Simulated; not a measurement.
Gas-phase electronic energies from the program, PBE0-D4/def2-TZVP geometries. CBS: MP2 limit from def2 TZ/QZ plus the TZ coupled-cluster correction, frozen cores. DFT in def2-TZVPP. def2 core potentials past Kr. For Sn outer-core shells are correlated without core-valence functions, which leaves a few kJ/mol of doubt a bond. Each species was taken in one conformer, which may not be the lowest.

Reaction (ligand exchange at a B–C bond): `ClB[CH2][SnH3]` + `OCS` → `SCOBCl` + `[CH3][SnH3]`

Task: Is it downhill or uphill in electronic energy at CCSD(T)/CBS, and by how much? (Best estimate.)

Result: The calculation gave: Downhill: ΔE = -110.6 kJ/mol.

Task: What do these levels give: r2SCAN-D4, PBE0-D4, B2PLYP, HF/def2-QZVPP, HF/CBS(def2), MP2/CBS(def2)? (Estimate.)

Result: Computed: r2SCAN-D4 -115.3, PBE0-D4 -109.8, B2PLYP -120.1, HF/def2-QZVPP -126.1, HF/CBS(def2) -126.1, MP2/CBS(def2) -108.1 kJ/mol.

Largest T1 diagnostic among the species: 0.013.

In def2-TZVPP, CCSD(T) changes the Hartree–Fock value by +10.5 kJ/mol (the triples alone add +0.7 kJ/mol) and MP2 changes it by +13.0 kJ/mol. The D4 term adds +3.4 kJ/mol with B3LYP and +1.6 kJ/mol with PBE0; it sums over pairs of atoms, weighted by their polarisabilities, and B3LYP, whose exchange is more repulsive, gets the larger term.

B3LYP here is the variant with VWN-RPA as its local correlation; programs differ in this.

Wall times of runs on species here (7 to 10 atoms): PBE0-D4/def2-TZVPP single point (4 runs), 0.95 to 2.9 s each; MP2/def2-QZVPP single point (4 runs), 4.7 to 18 s each; PBE0-D4/def2-TZVP relaxation (4 runs), 4.8 to 63 s each; CCSD(T)/def2-TZVPP single point (4 runs), 12 s to 2.5 min each. They ran on 2 to 4 threads of Arm Neoverse V1 or Intel Xeon Platinum 8488C (where recorded). Some hosts were shared with other jobs. The program was a development build.
